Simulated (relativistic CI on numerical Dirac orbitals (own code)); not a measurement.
# What each ingredient does to the levels of Rg52+

Base calculation: Dirac-Coulomb-Breit CI, separate exchange-only KLI orbitals for each configuration, QED by a radiative potential, unscaled Slater integrals.

Configurations in the expansion (outside the closed core [Ar] 3d10): 4s2 4p6 4d10 4f13, 4s2 4p6 4d9 4f14, 4s2 4p6 4d10 4f12 5s, 4s2 4p6 4d10 4f11 5s2, 4s2 4p6 4d10 4f12 5p, 4s2 4p5 4d10 4f14, 4s2 4p6 4d10 4f11 5s 5p, 4s2 4p6 4d9 4f13 5s, 4s2 4p6 4d10 4f12 5d, 4s2 4p6 4d9 4f12 5s2, 4s2 4p6 4d10 4f11 5s 5d, 4s2 4p6 4d10 4f11 5p2, 4s2 4p6 4d8 4f14 5s, 4s 4p6 4d10 4f14, 4s2 4p6 4d10 4f12 5f, 4s2 4p6 4d9 4f13 5p, 4s2 4p6 4d9 4f12 5s 5p, 4s2 4p6 4d10 4f11 5p 5d, 4s2 4p6 4d8 4f14 5p, 4s2 4p6 4d10 4f12 6s, 4s2 4p6 4d8 4f13 5s2, 4s2 4p6 4d10 4f12 5g, 4s2 4p6 4d9 4f12 5p2, 4s2 4p6 4d10 4f11 5d2, 4s2 4p5 4d10 4f12 5s2, 4s2 4p6 4d9 4f13 5d, 4s2 4p6 4d8 4f14 5d, 4s2 4p6 4d10 4f12 6p, 4s2 4p5 4d9 4f14 5s, 4s2 4p5 4d10 4f13 5s, 4s2 4p6 4d10 4f12 6d, 4s2 4p6 4d10 4f12 7s, 4s2 4p6 4d9 4f13 6s, 4p6 4d10 4f14 5s. Levels of other configurations are missing.

Variants: (1) non-relativistic limit. Shifts of the energy above 4s2 4p6 4d10 4f13 2F°_7/2, in eV, for the lowest level and the first level of each name with at least 55 % of one term (blank where a level changes its place among those of its configuration and J or its character, or is not in the variant):

| Level | Base | Δ(1) |
| --- | --- | --- |
| 4s2 4p6 4d10 4f13 2F°_7/2 | 0.000 | 0.000 |
| 4s2 4p6 4d10 4f13 2F°_5/2 | 36.180 | -36.180 |
| 4s2 4p6 4d10 4f12 5s 4H_13/2 | 414.392 | +423.107 |
| 4s2 4p6 4d10 4f12 5s 2H_11/2 | 416.616 |  |
| 4s2 4p6 4d10 4f12 5s 4F_9/2 | 416.794 |  |
| 4s2 4p6 4d10 4f12 5s 4H_11/2 | 450.525 |  |
| 4s2 4p6 4d10 4f12 5s 4H_9/2 | 450.560 |  |
| 4s2 4p6 4d10 4f12 5s 4F_7/2 | 452.758 | +387.787 |
| 4s2 4p6 4d10 4f12 5s 4F_5/2 | 454.271 |  |
| 4s2 4p6 4d10 4f12 5s 4P_5/2 | 461.075 |  |
| 4s2 4p6 4d10 4f12 5s 2I_13/2 | 462.698 | +389.698 |
| 4s2 4p6 4d10 4f12 5s 2I_11/2 | 462.892 | +389.504 |
| 4s2 4p6 4d10 4f12 5s 4P_3/2 | 465.833 | +386.282 |
| 4s2 4p6 4d10 4f12 5s 2P_1/2 | 467.367 | +387.165 |
| 4s2 4p6 4d10 4f12 5s 4H_7/2 | 487.468 |  |
| 4s2 4p6 4d9 4f14 2D_5/2 | 517.389 | -43.523 |
| 4s2 4p6 4d10 4f12 5p 4G°_11/2 | 526.274 | +392.908 |
| 4s2 4p6 4d10 4f12 5p 2P°_1/2 | 550.617 |  |
| 4s2 4p6 4d10 4f12 5p 2K°_13/2 | 574.345 |  |
| 4s2 4p6 4d10 4f12 5p 2H°_11/2 | 575.285 |  |
| 4s2 4p6 4d9 4f14 2D_3/2 | 640.327 | -166.461 |
| 4s2 4p6 4d10 4f12 5p 4I°_15/2 | 798.829 | +123.426 |

At this charge energies of transitions that change n are usually good to better than 1 %, and those within a shell (Δn = 0) to a few per cent.

Ionisation energy from the two ground configurations alone: base 3021.67 eV.

LS names give the leading component of a level, which can be under half, so a name can repeat, a term be missing and a line seem to break the LS rules.

Cost: of two timed runs behind this, the shorter needed 15 s of wall time and the longer 21 s, on one thread (processor not recorded).
